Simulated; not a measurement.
Reactions of `[NH2][Zn][O][SiH3]`.

Calculated with an electronic-structure code (gas phase, PBE0-D4/def2-TZVP geometries, no zero-point term in ΔE). CCSD(T)/CBS adds triple-zeta CCSD(T) − MP2 to the extrapolated MP2 energy (def2 sets, frozen cores). Functionals use def2-TZVPP. def2 core potentials past Kr. For Br, Ge, Sc, Sn outer-core shells are correlated without core-valence functions, which leaves a few kJ/mol of doubt a bond. Scalar relativity is left out up to krypton. One conformer a species, not always the lowest.

```tsv
reaction	CCSD(T)/CBS(def2) (kcal/mol)
`[NH2][Zn][O][SiH3]` + `[NH2][GeH2][OH]` → `[NH2][Zn][NH2]` + `[OH][GeH2][O][SiH3]`	?
`[NH2][Zn][O][SiH3]` + `[CH3][AlH][SiH2]C` → `C[SiH2][Zn][NH2]` + `[CH3][AlH][O][SiH3]`	-30.8
`[NH2][Zn][O][SiH3]` + `[SH][GeH3]` → `[SiH3][GeH2][SH]` + `[NH2][Zn][OH]`	21.5
`[NH2][Zn][O][SiH3]` + `B[SiH](Cl)O[SiH3]` → `[BH2][Zn][NH2]` + `[SiH3]O[SiH](Cl)O[SiH3]`	?
`[NH2][Zn][O][SiH3]` + `O=C[SiH](O)Cl` → `O=C[SiH](Cl)O[SiH3]` + `[NH2][Zn][OH]`	1.3
`[NH2][Zn][O][SiH3]` + `O[SiH2][SiH3]` → `[SiH3]O[SiH2][SiH3]` + `[NH2][Zn][OH]`	0.9
`[NH2][Zn][O][SiH3]` + `C[O][GeH3]` → `[SiH3][O][GeH3]` + `C[O][Zn][NH2]`	4.9
`[NH2][Zn][O][SiH3]` + `N[Si](N)(O)Br` → `[NH2][Zn][Br]` + `N[Si](N)(O)O[SiH3]`	-27.2
`[NH2][Zn][O][SiH3]` + `[NH2][Sc]([OH])[OH]` → `[NH2][Sc]([OH])[O][SiH3]` + `[NH2][Zn][OH]`	?
`[NH2][Zn][O][SiH3]` + `[NH2][SnH3]` → `[SiH3][NH][SnH3]` + `[NH2][Zn][OH]`	11.9
```

Question: Fill in the missing values. (Best estimate.)

Answer: The calculation gave: `[NH2][Zn][O][SiH3]` + `[NH2][GeH2][OH]` → `[NH2][Zn][NH2]` + `[OH][GeH2][O][SiH3]`: +0.2 kcal/mol; `[NH2][Zn][O][SiH3]` + `B[SiH](Cl)O[SiH3]` → `[BH2][Zn][NH2]` + `[SiH3]O[SiH](Cl)O[SiH3]`: -19.5 kcal/mol; `[NH2][Zn][O][SiH3]` + `[NH2][Sc]([OH])[OH]` → `[NH2][Sc]([OH])[O][SiH3]` + `[NH2][Zn][OH]`: -1.2 kcal/mol.

Largest T1 diagnostic: 0.017, for `[NH2][Zn][OH]`.

Wall times of runs on species here (5 to 14 atoms): PBE0-D4/def2-TZVPP single point (27 runs), 0.9 to 7.5 s each on 2 to 4 threads, plus one NVIDIA H100 GPU for 3 of the runs; PBE0-D4/def2-TZVP vibrational analysis (24 runs), 33 s to 4.9 min each on 2 to 4 threads, plus one NVIDIA H100 GPU for one of the runs. They ran on various AMD EPYC, Arm Neoverse and Intel Xeon processors (where recorded). Some hosts and some GPUs were shared, and the program was a development build.
